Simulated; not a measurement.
The nobelium ion No2+, 100 electrons, occupied as [Rn] 5f13 7f1 (not the ground configuration).

Method: scalar-relativistic Kohn-Sham, BLYP, spin-unpolarised, spherical densities, finite nucleus; Fermi nuclear charge, rms radius 5.9 fm (estimated from 0.836 A^(1/3) + 0.57 fm); computed with a radial shooting solver on a logarithmic mesh with Libxc functionals.

Energy parts (eV):
total: -994344.36
kinetic: 1228810.53
electron-nucleus: -2569638.59
Hartree: 362047.79
exchange-correlation: -15564.09

Orbitals (lengths in bohr, moments of r in powers of bohr; <r^-3> diverges for s and p1/2):
[
 {"orbital": "1s", "occ.": "2", "eigenvalue (eV)": "-149977.6", "<r^-3>": "-", "<r^4>": "1.106e-07"},
 {"orbital": "2s", "occ.": "2", "eigenvalue (eV)": "-29243.51", "<r^-3>": "-", "<r^4>": "0.00001431"},
 {"orbital": "2p", "occ.": "6", "eigenvalue (eV)": "-23287.17", "<r^-3>": "74730", "<r^4>": "0.00001473"},
 {"orbital": "3s", "occ.": "2", "eigenvalue (eV)": "-7636.151", "<r^-3>": "-", "<r^4>": "0.0005037"},
 {"orbital": "3p", "occ.": "6", "eigenvalue (eV)": "-6020.328", "<r^-3>": "18890", "<r^4>": "0.0006586"},
 {"orbital": "3d", "occ.": "10", "eigenvalue (eV)": "-4836.629", "<r^-3>": "1886", "<r^4>": "0.0005176"},
 {"orbital": "4s", "occ.": "2", "eigenvalue (eV)": "-2074.500", "<r^-3>": "-", "<r^4>": "0.009681"},
 {"orbital": "4p", "occ.": "6", "eigenvalue (eV)": "-1549.094", "<r^-3>": "5242", "<r^4>": "0.01431"},
 {"orbital": "4d", "occ.": "10", "eigenvalue (eV)": "-1098.006", "<r^-3>": "486.3", "<r^4>": "0.01751"},
 {"orbital": "4f", "occ.": "14", "eigenvalue (eV)": "-647.6895", "<r^-3>": "112.7", "<r^4>": "0.01737"},
 {"orbital": "5s", "occ.": "2", "eigenvalue (eV)": "-500.5134", "<r^-3>": "-", "<r^4>": "0.1540"},
 {"orbital": "5p", "occ.": "6", "eigenvalue (eV)": "-330.7943", "<r^-3>": "1379", "<r^4>": "0.2654"},
 {"orbital": "5d", "occ.": "10", "eigenvalue (eV)": "-174.7162", "<r^-3>": "108.1", "<r^4>": "0.5040"},
 {"orbital": "5f", "occ.": "13", "eigenvalue (eV)": "-33.0084", "<r^-3>": "13.86", "<r^4>": "3.102"},
 {"orbital": "6s", "occ.": "2", "eigenvalue (eV)": "-90.4010", "<r^-3>": "-", "<r^4>": "3.631"},
 {"orbital": "6p", "occ.": "6", "eigenvalue (eV)": "-51.0127", "<r^-3>": "210.7", "<r^4>": "9.810"},
 {"orbital": "7f", "occ.": "1", "eigenvalue (eV)": "-4.3341", "<r^-3>": "0.1314", "<r^4>": "15980"}
]

The highest occupied level is 7f at -4.334 eV. Summed over all electrons, <r^2> = 155.1 bohr^2, which gives a Langevin (diamagnetic) susceptibility term of -123 x 10^-6 cm^3/mol. The electron density at the nucleus is 1.637e+07 e/bohr^3 (large components only). The density falls to 0.001 e/bohr^3 at r = 3.45 bohr.

Run time: the calculation behind this took 0.27 s on one thread (processor not recorded).
